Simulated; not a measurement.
Ionisation ladder of radium, from Ra44+ to Ra65+. Each ion is in the ground configuration listed by NIST, and IE = E(next ion) - E(this ion). All-electron calculation, scalar-relativistic Kohn-Sham, r2SCAN, spin-polarised, spherical densities, finite nucleus; open shells are filled with parallel spins first (spin-orbit coupling, left out, can overturn this in heavy ions); meta-GGA in the generalised Kohn-Sham scheme; Fermi nuclear charge, rms radius 5.7211 fm. Program: a radial shooting solver on a logarithmic mesh with Libxc functionals.

species      configuration  E (hartree)  IE, Delta-SCF (eV)  -e(HOMO) (eV)     HOMO  <r> HOMO (bohr)  IE, NIST (eV)       kind  error (eV)
Ra44+             [Kr] 4d8  -23716.8723              2359.0         2328.2  4d down            0.337           2338     theory       +21.0
Ra45+             [Kr] 4d7  -23630.1799              2424.1         2393.2  4d down            0.335           2409     theory       +15.1
Ra46+             [Kr] 4d6  -23541.0974              2489.2         2458.3  4d down            0.333           2477     theory       +12.2
Ra47+             [Kr] 4d5  -23449.6200              2578.8         2546.7    4d up            0.330           2544     theory       +34.8
Ra48+             [Kr] 4d4  -23354.8513              2646.6         2614.3    4d up            0.328           2662     theory       -15.4
Ra49+             [Kr] 4d3  -23257.5916              2714.6         2682.2    4d up            0.326           2731     theory       -16.4
Ra50+             [Kr] 4d2  -23157.8326              2782.7         2750.3    4d up            0.324           2806     theory       -23.3
Ra51+             [Kr] 4d1  -23055.5685              2851.1         2818.6    4d up            0.323           2876     theory       -24.9
Ra52+                 [Kr]  -22950.7943              3227.1         3195.7       4p            0.324           3155     theory       +72.1
Ra53+    [Ar] 3d10 4s2 4p5  -22832.2017              3293.7         3262.9  4p down            0.323           3224     theory       +69.7
Ra54+    [Ar] 3d10 4s2 4p4  -22711.1619              3358.3         3328.6  4p down            0.321           3298     theory       +60.3
Ra55+    [Ar] 3d10 4s2 4p3  -22587.7483              3450.5         3418.4    4p up            0.320           3368     theory       +82.5
Ra56+    [Ar] 3d10 4s2 4p2  -22460.9431              3518.5         3487.0    4p up            0.319           3682     theory      -163.5
Ra57+    [Ar] 3d10 4s2 4p1  -22331.6405              3584.4         3554.0    4p up            0.317           3762     theory      -177.6
Ra58+        [Ar] 3d10 4s2  -22199.9159              3972.2         3944.9       4s            0.305           3959     theory       +13.2
Ra59+        [Ar] 3d10 4s1  -22053.9387              4051.5         4023.9    4s up            0.304           4040  semi-emp.       +11.5
Ra60+            [Ar] 3d10  -21905.0506              6637.8         6563.7       3d            0.141           6565     theory       +72.8
Ra61+             [Ar] 3d9  -21661.1157              6795.0         6720.5  3d down            0.141           6718     theory       +77.0
Ra62+             [Ar] 3d8  -21411.4056              6952.7         6878.0  3d down            0.140           6881     theory       +71.7
Ra63+             [Ar] 3d7  -21155.8977              7110.9         7036.0  3d down            0.139           7056     theory       +54.9
Ra64+             [Ar] 3d6  -20894.5762              7269.3         7194.4  3d down            0.138           7222     theory       +47.3
Ra65+             [Ar] 3d5  -20627.4361              7490.3         7412.2    3d up            0.137           7380     theory      +110.3

Reference values: NIST Atomic Spectra Database (exp. = measured, semi-emp. = semi-empirical, theory = theoretical value adopted there). The ionisation energy per charge of the ion left behind rises most, in proportion, at Ra60+ ([Ar] 3d10), from 67.524 to 108.82 eV. Open shells are spherical and high-spin; term and fine-structure splittings are not resolved. Spin-orbit splitting is averaged out at the scalar-relativistic level.

Timing: 23 timed runs behind this took 0.12 to 0.21 s of wall time each (median 0.18 s), on one thread (processor not recorded).
